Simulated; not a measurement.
`C[BH][GeH2][F]` + `[NH2][ZnH]` → `C[NH][ZnH]` + `[BH2][GeH2][F]`  (substitution at a C–B bond)

Computed with an electronic-structure code on PBE0-D4/def2-TZVP structures; ΔE is electronic, products minus reactants. CBS: MP2 limit from def2 TZ/QZ plus the TZ coupled-cluster correction, frozen cores. For Ge outer-core shells are correlated without core-valence functions, which leaves a few kJ/mol of doubt a bond. Scalar relativity is left out up to krypton. One conformer a species, not always the lowest.

```json
{"species": "`C[BH][GeH2][F]`", "MP2/def2-TZVPP energy (Eh)": "-2241.72375"}
{"species": "`[NH2][ZnH]`", "MP2/def2-TZVPP energy (Eh)": "-1834.75227"}
{"species": "`C[NH][ZnH]`", "MP2/def2-TZVPP energy (Eh)": "-1873.95551"}
{"species": "`[BH2][GeH2][F]`", "MP2/def2-TZVPP energy (Eh)": "-2202.48126"}
```

Q: Work out ΔE.

A: ΔE = (-1873.95551) + (-2202.48126) − (-2241.72375) − (-1834.75227) = 0.03925 Eh = +1.07 eV. CCSD(T)/CBS gives +1.06 eV.

Largest T1 diagnostic among the species: 0.016.

In def2-TZVPP, CCSD(T) changes the Hartree–Fock value by +0.10 eV (the triples alone add +0.01 eV) and MP2 by +0.14 eV.

Wall times of runs on species here (5 to 10 atoms): PBE0-D4/def2-TZVPP single point (4 runs), 1.3 to 2.4 s each; CCSD(T)/def2-TZVPP single point (2 runs), 40 s to 2.1 min each. They ran on 2 to 4 threads of Arm Neoverse V1 or Intel Xeon Platinum 8581C (where recorded). Some hosts were shared, and the program was a development build.
